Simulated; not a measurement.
Born–Oppenheimer molecular dynamics of CH5Cl2FOSi (11 atoms, charge 0, multiplicity 1). It starts from a rough guess of a transition structure, not a stationary point.

Level of theory: UKS LDA/STO-3G.

```yaml
ensemble: NVE (velocity Verlet)
time_step: 0.5 fs
steps_asked: 150
starting_velocities_drawn_for: 100 K
seed: 425010
```

First frame:

```xyz
11
Properties=species:S:1:pos:R:3
Si -0.072 0.418 1.382
O 0.606 -0.012 -0.520
C -0.259 -0.187 -1.605
Cl -1.194 1.992 0.725
Cl 1.459 1.248 2.342
H -1.076 -0.458 1.937
H 1.020 -1.022 0.133
F 0.955 -1.301 1.302
H -0.911 -1.055 -1.467
H -0.876 0.705 -1.724
H 0.347 -0.327 -2.504
```

Problem. How far do the bonds stretch over the last three quarters of this one trajectory? (Pairs bonded in most of those frames.)

Solution. 
```json
{"bond": "Si1–O2", "mean (Å)": "1.815", "spread (Å)": "0.084", "shortest": "1.68", "longest": "1.94"}
{"bond": "Si1–Cl4", "mean (Å)": "2.191", "spread (Å)": "0.045", "shortest": "2.13", "longest": "2.26"}
{"bond": "Si1–Cl5", "mean (Å)": "2.133", "spread (Å)": "0.067", "shortest": "2.04", "longest": "2.24"}
{"bond": "Si1–H6", "mean (Å)": "1.471", "spread (Å)": "0.015", "shortest": "1.44", "longest": "1.50"}
{"bond": "Si1–F8", "mean (Å)": "1.870", "spread (Å)": "0.139", "shortest": "1.66", "longest": "2.06"}
{"bond": "O2–C3", "mean (Å)": "1.480", "spread (Å)": "0.079", "shortest": "1.36", "longest": "1.61"}
{"bond": "C3–H9", "mean (Å)": "1.113", "spread (Å)": "0.025", "shortest": "1.07", "longest": "1.15"}
{"bond": "C3–H10", "mean (Å)": "1.111", "spread (Å)": "0.016", "shortest": "1.09", "longest": "1.14"}
{"bond": "C3–H11", "mean (Å)": "1.107", "spread (Å)": "0.010", "shortest": "1.08", "longest": "1.13"}
```

Pairs bonded in part of these frames only: O2–H7 32 %, H7–F8 14 %.

Mean temperature of the second half: 501 K. The conserved energy stayed within 0.2 meV per atom of its start (net change -0.13 meV per atom), so the integration is sound. The kinetic energy rose, since the run started high on the potential surface and went downhill. A run of 0.075 ps of so small a system gives no equilibrium averages. The orbitals were unrestricted but ended closed-shell. Limits of this set-up: minimal basis.

Run time: 7.3 min on 1 thread of Arm Neoverse V1, with other jobs on the host, peak memory 0.11 GiB.
